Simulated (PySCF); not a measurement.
PySCF job for C₂H₄ClNOSi, SMILES O[Si@@]1(Cl)C=NC1, PBE/def2-TZVP. Geometry: B3LYP-D3(BJ)/def2-SVP. The structure was generated by enumeration; whether it is a known compound was not checked. Other conformers were not sampled.

```python
import numpy as np
from pyscf import gto, scf, dft, lo
from pyscf.data import radii
from pyscf.prop.polarizability import rks as pol

mol = gto.M(
    atom='''
    O     1.47307626    0.25542229   -1.30021450
    Si    0.22419323    0.07090284   -0.23092719
    Cl    0.86989504   -1.17095052    1.31830789
    C    -0.84543204    1.53174366    0.28202664
    N    -1.90669856    1.08198230   -0.29188461
    C    -1.51027328   -0.20620691   -0.94217258
    H     2.37079943    0.06089364   -1.00441375
    H    -0.85036304    2.47771838    0.84023976
    H    -2.11949485   -1.04585318   -0.57242592
    H    -1.63135090   -0.14971443   -2.03586982
    ''',
    basis='def2-TZVP',
    charge=0,
    spin=0,
    max_memory=1600,
    verbose=4,
)
mf = dft.RKS(mol, xc='pbe').density_fit(auxbasis='def2-universal-jkfit')
mf.grids.level = 3
mf.conv_tol = 1e-10
mf.max_cycle = 100
mf.kernel()
mf.analyze()

# [left out here: the lines that compute and print the populations, bond orders, multipoles, ESP charges and polarizability]
```

Log of the run:

```
PySCF version 2.14.0

[INPUT] verbose = 4
[INPUT] num. atoms = 10
[INPUT] num. electrons = 62
[INPUT] charge = 0
[INPUT] spin (= nelec alpha-beta = 2S) = 0
[INPUT] symmetry False subgroup None
[INPUT] Mole.unit = angstrom
[INPUT] Symbol           X                Y                Z      unit          X                Y                Z       unit  Magmom
[INPUT]  1 O      1.473076260000   0.255422290000  -1.300214500000 AA    2.783710691999   0.482678174209  -2.457049308188 Bohr   0.0
[INPUT]  2 Si     0.224193230000   0.070902840000  -0.230927190000 AA    0.423663803682   0.133986949054  -0.436389143815 Bohr   0.0
[INPUT]  3 Cl     0.869895040000  -1.170950520000   1.318307890000 AA    1.643863382718  -2.212775788217   2.491240859953 Bohr   0.0
[INPUT]  4 C     -0.845432040000   1.531743660000   0.282026640000 AA   -1.597635012532   2.894576010439   0.532953109431 Bohr   0.0
[INPUT]  5 N     -1.906698560000   1.081982300000  -0.291884610000 AA   -3.603138080503   2.044650218627  -0.551581972875 Bohr   0.0
[INPUT]  6 C     -1.510273280000  -0.206206910000  -0.942172580000 AA   -2.854002872449  -0.389674584893  -1.780448138275 Bohr   0.0
[INPUT]  7 H      2.370799430000   0.060893640000  -1.004413750000 AA    4.480161618975   0.115072302328  -1.898066903247 Bohr   0.0
[INPUT]  8 H     -0.850363040000   2.477718380000   0.840239760000 AA   -1.606953252053   4.682209152001   1.587823025370 Bohr   0.0
[INPUT]  9 H     -2.119494850000  -1.045853180000  -0.572425920000 AA   -4.005264788926  -1.976376076705  -1.081728215402 Bohr   0.0
[INPUT] 10 H     -1.631350900000  -0.149714430000  -2.035869820000 AA   -3.082806414063  -0.282919269595  -3.847236385068 Bohr   0.0

nuclear repulsion = 351.789503098446
number of shells = 86
number of NR pGTOs = 342
number of NR cGTOs = 222
basis = def2-TZVP
ecp = {}


[settings echo left out]
init E= -958.437887193589
  HOMO = -0.283861839416645  LUMO = -0.126125725073734  gap/eV = 4.29222
[...]
MO #191 energy= 4.92014787996723   occ= 0
MO #192 energy= 4.92489810345839   occ= 0
MO #193 energy= 4.93401557918302   occ= 0
MO #194 energy= 5.01744135051387   occ= 0
MO #195 energy= 5.03193962693309   occ= 0
MO #196 energy= 5.07065246968549   occ= 0
MO #197 energy= 5.07555923097571   occ= 0
MO #198 energy= 5.11248413134684   occ= 0
MO #199 energy= 5.14476737920299   occ= 0
MO #200 energy= 5.27791734996531   occ= 0
MO #201 energy= 5.29460828401405   occ= 0
MO #202 energy= 5.34072618315335   occ= 0
MO #203 energy= 5.41550478181897   occ= 0
MO #204 energy= 5.51369436684403   occ= 0
MO #205 energy= 6.04204185565117   occ= 0
MO #206 energy= 6.16571448917394   occ= 0
MO #207 energy= 6.23518548705536   occ= 0
MO #208 energy= 6.28162366998978   occ= 0
MO #209 energy= 6.38532423757205   occ= 0
MO #210 energy= 6.44210650319263   occ= 0
MO #211 energy= 6.53570720809586   occ= 0
MO #212 energy= 6.86379623369496   occ= 0
MO #213 energy= 6.94424803697898   occ= 0
MO #214 energy= 10.5480202704292   occ= 0
MO #215 energy= 10.5867168416021   occ= 0
MO #216 energy= 10.8497441904332   occ= 0
MO #217 energy= 11.6464255280919   occ= 0
MO #218 energy= 21.9240833415383   occ= 0
MO #219 energy= 22.1320620397587   occ= 0
MO #220 energy= 24.8471722564096   occ= 0
MO #221 energy= 31.8425324053765   occ= 0
MO #222 energy= 43.1246867488438   occ= 0
 ** Mulliken pop on meta-lowdin orthogonal AOs  **
 ** Mulliken pop  **
pop of  0 O 1s            1.99993
pop of  0 O 2s            1.63724
pop of  0 O 3s            0.00270
pop of  0 O 4s            0.00130
pop of  0 O 5s            0.00012
pop of  0 O 2px           1.42149
pop of  0 O 2py           1.84683
pop of  0 O 2pz           1.77047
pop of  0 O 3px           0.00418
pop of  0 O 3py           0.00517
pop of  0 O 3pz           0.00361
pop of  0 O 4px           0.00067
pop of  0 O 4py           0.00023
pop of  0 O 4pz           0.00086
pop of  0 O 3dxy          0.00057
pop of  0 O 3dyz          0.00245
pop of  0 O 3dz^2         0.00260
pop of  0 O 3dxz          0.00405
pop of  0 O 3dx2-y2       0.00195
pop of  0 O 4dxy          0.00008
pop of  0 O 4dyz          0.00029
pop of  0 O 4dz^2         0.00031
pop of  0 O 4dxz          0.00044
pop of  0 O 4dx2-y2       0.00023
pop of  0 O 4f-3          0.00028
pop of  0 O 4f-2          0.00004
pop of  0 O 4f-1          0.00001
pop of  0 O 4f+0          0.00008
pop of  0 O 4f+1          0.00015
pop of  0 O 4f+2          0.00036
pop of  0 O 4f+3          0.00033
pop of  1 Si 1s           1.99998
pop of  1 Si 2s           1.99958
pop of  1 Si 3s           1.02057
pop of  1 Si 4s           0.00854
pop of  1 Si 5s           0.00055
pop of  1 Si 2px          1.99980
pop of  1 Si 2py          1.99980
pop of  1 Si 2pz          1.99979
pop of  1 Si 3px          0.59785
pop of  1 Si 3py          0.66572
pop of  1 Si 3pz          0.56754
pop of  1 Si 4px          0.00714
pop of  1 Si 4py          0.00977
pop of  1 Si 4pz          0.01219
pop of  1 Si 5px          0.00189
pop of  1 Si 5py          0.00066
pop of  1 Si 5pz          0.00123
pop of  1 Si 6px          0.00020
pop of  1 Si 6py          0.00009
pop of  1 Si 6pz          0.00012
pop of  1 Si 3dxy         0.01296
pop of  1 Si 3dyz         0.01263
pop of  1 Si 3dz^2        0.01006
pop of  1 Si 3dxz         0.01071
pop of  1 Si 3dx2-y2      0.01259
pop of  1 Si 4dxy         0.00242
pop of  1 Si 4dyz         0.00276
pop of  1 Si 4dz^2        0.00198
pop of  1 Si 4dxz         0.00418
pop of  1 Si 4dx2-y2      0.00264
pop of  1 Si 4f-3         0.00094
pop of  1 Si 4f-2         0.00134
pop of  1 Si 4f-1         0.00071
pop of  1 Si 4f+0         0.00069
pop of  1 Si 4f+1         0.00096
pop of  1 Si 4f+2         0.00128
pop of  1 Si 4f+3         0.00115
pop of  2 Cl 1s           1.99999
pop of  2 Cl 2s           1.99963
pop of  2 Cl 3s           1.86981
pop of  2 Cl 4s           0.00147
pop of  2 Cl 5s           0.00022
pop of  2 Cl 2px          1.99989
pop of  2 Cl 2py          1.99988
pop of  2 Cl 2pz          1.99988
pop of  2 Cl 3px          1.87915
pop of  2 Cl 3py          1.79053
pop of  2 Cl 3pz          1.72602
pop of  2 Cl 4px          0.00138
pop of  2 Cl 4py          0.00155
pop of  2 Cl 4pz          0.00150
pop of  2 Cl 5px          0.00017
pop of  2 Cl 5py          0.00030
pop of  2 Cl 5pz          0.00039
pop of  2 Cl 6px          0.00010
pop of  2 Cl 6py          0.00010
pop of  2 Cl 6pz          0.00008
pop of  2 Cl 3dxy         0.00235
pop of  2 Cl 3dyz         0.00682
pop of  2 Cl 3dz^2        0.00369
pop of  2 Cl 3dxz         0.00366
pop of  2 Cl 3dx2-y2      0.00185
pop of  2 Cl 4dxy         0.00023
pop of  2 Cl 4dyz         0.00043
pop of  2 Cl 4dz^2        0.00033
pop of  2 Cl 4dxz         0.00030
pop of  2 Cl 4dx2-y2      0.00017
pop of  2 Cl 4f-3         0.00006
pop of  2 Cl 4f-2         0.00034
pop of  2 Cl 4f-1         0.00044
pop of  2 Cl 4f+0         0.00017
pop of  2 Cl 4f+1         0.00018
pop of  2 Cl 4f+2         0.00025
pop of  2 Cl 4f+3         0.00009
pop of  3 C 1s            1.99986
pop of  3 C 2s            1.11382
pop of  3 C 3s            0.00676
pop of  3 C 4s            0.00193
pop of  3 C 5s            0.00026
pop of  3 C 2px           1.04074
pop of  3 C 2py           1.08953
pop of  3 C 2pz           0.94487
pop of  3 C 3px           0.00689
pop of  3 C 3py           0.00291
pop of  3 C 3pz           0.00280
pop of  3 C 4px           0.00154
pop of  3 C 4py           0.00104
pop of  3 C 4pz           0.00068
pop of  3 C 3dxy          0.00282
pop of  3 C 3dyz          0.00323
pop of  3 C 3dz^2         0.00231
pop of  3 C 3dxz          0.00152
pop of  3 C 3dx2-y2       0.00269
pop of  3 C 4dxy          0.00023
pop of  3 C 4dyz          0.00040
pop of  3 C 4dz^2         0.00018
pop of  3 C 4dxz          0.00022
pop of  3 C 4dx2-y2       0.00055
pop of  3 C 4f-3          0.00047
pop of  3 C 4f-2          0.00027
pop of  3 C 4f-1          0.00044
pop of  3 C 4f+0          0.00067
pop of  3 C 4f+1          0.00014
pop of  3 C 4f+2          0.00078
pop of  3 C 4f+3          0.00024
pop of  4 N 1s            1.99989
pop of  4 N 2s            1.47140
pop of  4 N 3s            0.00940
pop of  4 N 4s            0.00030
pop of  4 N 5s            0.00004
pop of  4 N 2px           1.46982
pop of  4 N 2py           1.13053
pop of  4 N 2pz           1.06885
pop of  4 N 3px           0.00705
pop of  4 N 3py           0.00496
pop of  4 N 3pz           0.00237
pop of  4 N 4px           0.00065
pop of  4 N 4py           0.00022
pop of  4 N 4pz           0.00017
pop of  4 N 3dxy          0.00314
pop of  4 N 3dyz          0.00108
pop of  4 N 3dz^2         0.00190
pop of  4 N 3dxz          0.00358
pop of  4 N 3dx2-y2       0.00279
pop of  4 N 4dxy          0.00010
pop of  4 N 4dyz          0.00022
pop of  4 N 4dz^2         0.00018
pop of  4 N 4dxz          0.00012
pop of  4 N 4dx2-y2       0.00016
pop of  4 N 4f-3          0.00015
pop of  4 N 4f-2          0.00027
pop of  4 N 4f-1          0.00005
pop of  4 N 4f+0          0.00010
pop of  4 N 4f+1          0.00005
pop of  4 N 4f+2          0.00027
pop of  4 N 4f+3          0.00002
pop of  5 C 1s            1.99986
pop of  5 C 2s            1.09163
pop of  5 C 3s            0.00347
pop of  5 C 4s            0.00307
pop of  5 C 5s            0.00031
pop of  5 C 2px           1.17358
pop of  5 C 2py           0.96761
pop of  5 C 2pz           1.11519
pop of  5 C 3px           0.00258
pop of  5 C 3py           0.00296
pop of  5 C 3pz           0.00263
pop of  5 C 4px           0.00098
pop of  5 C 4py           0.00063
pop of  5 C 4pz           0.00059
pop of  5 C 3dxy          0.00275
pop of  5 C 3dyz          0.00218
pop of  5 C 3dz^2         0.00177
pop of  5 C 3dxz          0.00151
pop of  5 C 3dx2-y2       0.00197
pop of  5 C 4dxy          0.00069
pop of  5 C 4dyz          0.00019
pop of  5 C 4dz^2         0.00039
pop of  5 C 4dxz          0.00050
pop of  5 C 4dx2-y2       0.00013
pop of  5 C 4f-3          0.00010
pop of  5 C 4f-2          0.00015
pop of  5 C 4f-1          0.00009
pop of  5 C 4f+0          0.00108
pop of  5 C 4f+1          0.00011
pop of  5 C 4f+2          0.00009
pop of  5 C 4f+3          0.00066
pop of  6 H 1s            0.62481
pop of  6 H 2s            0.00749
pop of  6 H 3s            0.00636
pop of  6 H 2px           0.00062
pop of  6 H 2py           0.00155
pop of  6 H 2pz           0.00140
pop of  7 H 1s            0.85907
pop of  7 H 2s            0.00571
pop of  7 H 3s            0.00309
pop of  7 H 2px           0.00009
pop of  7 H 2py           0.00080
pop of  7 H 2pz           0.00029
pop of  8 H 1s            0.85381
pop of  8 H 2s            0.00478
pop of  8 H 3s            0.00271
pop of  8 H 2px           0.00031
pop of  8 H 2py           0.00037
pop of  8 H 2pz           0.00019
pop of  9 H 1s            0.85266
pop of  9 H 2s            0.00477
pop of  9 H 3s            0.00269
pop of  9 H 2px           0.00016
pop of  9 H 2py           0.00010
pop of  9 H 2pz           0.00063
 [note: PySCF takes these on meta-Lowdin orbitals]
 ** Mulliken atomic charges  **
charge of    0O =     -0.70905
charge of    1Si =      1.02698
charge of    2Cl =     -0.29341
charge of    3C =     -0.23081
charge of    4N =     -0.17983
charge of    5C =     -0.37945
charge of    6H =      0.35778
charge of    7H =      0.13095
charge of    8H =      0.13784
charge of    9H =      0.13900
Dipole moment(X, Y, Z, Debye):  1.57686, -0.07953, -0.18787
Mulliken charges [-0.4748  0.5349 -0.227  -0.1944 -0.0842 -0.2456  0.3195  0.124   0.124
  0.1235] spin [0. 0. 0. 0. 0. 0. 0. 0. 0. 0.]
lowdin charges [-0.0862 -0.1655  0.2117 -0.2917  0.1292 -0.3571  0.1779  0.1178  0.1308
  0.1331] spin [0. 0. 0. 0. 0. 0. 0. 0. 0. 0.]
meta_lowdin charges [-0.709   1.027  -0.2934 -0.2308 -0.1798 -0.3794  0.3578  0.1309  0.1378
  0.139 ] spin [0. 0. 0. 0. 0. 0. 0. 0. 0. 0.]
IAO charges [-0.7559  1.1732 -0.3111 -0.2865 -0.22   -0.4727  0.3757  0.1603  0.168
  0.169 ] spin [0. 0. 0. 0. 0. 0. 0. 0. 0. 0.]
bond order O1-Si2: Mayer 1.281, Wiberg (Lowdin) 1.717
bond order Si2-Cl3: Mayer 1.148, Wiberg (Lowdin) 1.765
bond order Si2-C4: Mayer 0.943, Wiberg (Lowdin) 1.056
bond order Si2-N5: Mayer 0.129, Wiberg (Lowdin) 0.440
bond order C4-N5: Mayer 1.904, Wiberg (Lowdin) 2.244
bond order Si2-C6: Mayer 1.004, Wiberg (Lowdin) 1.058
bond order C4-C6: Mayer 0.013, Wiberg (Lowdin) 0.385
bond order N5-C6: Mayer 0.987, Wiberg (Lowdin) 1.264
bond order O1-H7: Mayer 0.869, Wiberg (Lowdin) 1.010
bond order Si2-H7: Mayer 0.036, Wiberg (Lowdin) 0.108
bond order C4-H8: Mayer 0.923, Wiberg (Lowdin) 0.898
bond order C6-H9: Mayer 0.931, Wiberg (Lowdin) 0.883
bond order C6-H10: Mayer 0.927, Wiberg (Lowdin) 0.878
dipole / D [ 1.5769 -0.0795 -0.1879] traceless quadrupole (Buckingham) / D A [[ 1.1505  4.7496 -0.1838]
 [ 4.7496  0.7996  4.3617]
 [-0.1838  4.3617 -1.9501]]
ESP charges [-0.5262  0.2138 -0.1562  0.218  -0.4285  0.0396  0.4084  0.0524  0.0668
  0.1117]
Isotropic polarizability 68.8322817452
Polarizability anisotropy 9.97257719815
 [note: both in bohr^3. PySCF forms this anisotropy from the diagonal elements alone (xx 75.27, yy 67.07, zz 64.16), so it depends on the orientation; the off-diagonal elements (xy -6.92, xz 7.49, yz -1.58) make the true, rotation-invariant anisotropy much larger]
```

The run converged.

Cost: very roughly 2.3 core-minutes.
